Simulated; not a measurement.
Consider the cleavage of the Sb–Si bond: `C[SiH](O)[SbH2]` + CH₃SH → `C[S][SbH2]` + `C[SiH2]O`.

Calculated with an electronic-structure code (gas phase, PBE0-D4/def2-TZVP geometries, no zero-point term in ΔE). CCSD(T)/CBS adds triple-zeta CCSD(T) − MP2 to the extrapolated MP2 energy (def2 sets, frozen cores). This one scheme is used for every species. DFT in def2-TZVPP. B3LYP here is the variant with VWN-RPA as its local correlation; programs differ in this. def2 core potentials past Kr. For Sb outer-core shells are correlated without core-valence functions, which leaves a few kJ/mol of doubt a bond. Each species was taken in one conformer, which may not be the lowest.

Task: Is it downhill or uphill in electronic energy at CCSD(T)/CBS, and by how much? (Estimate.)

Result: the program gave: Downhill: ΔE = -11.0 kJ/mol.

Task: What do these levels give: PBE0-D4, B3LYP-D4, PBE, r2SCAN, SCS-MP2/def2-TZVPP, CCSD/def2-TZVPP? (Estimate.)

Result: Computed: PBE0-D4 -6.2, B3LYP-D4 -13.4, PBE -9.0, r2SCAN -11.6, SCS-MP2/def2-TZVPP -14.2, CCSD/def2-TZVPP -8.3 kJ/mol.

Largest T1 diagnostic among the species: 0.013.

In def2-TZVPP, CCSD(T) changes the Hartree–Fock value by +10.1 kJ/mol (the triples alone add −0.3 kJ/mol) and MP2 changes it by +8.1 kJ/mol.

Wall-clock times of runs on species here (6 to 11 atoms): PBE0-D4/def2-TZVPP single point (4 runs), 0.35 to 6 s each; PBE0-D4/def2-TZVP vibrational analysis (3 runs), 7.5 s to 2.2 min each. They ran on 2 to 4 threads of Arm Neoverse V1 or Intel Xeon 6975P-C (where recorded). Some hosts were shared, and the program was a development build.
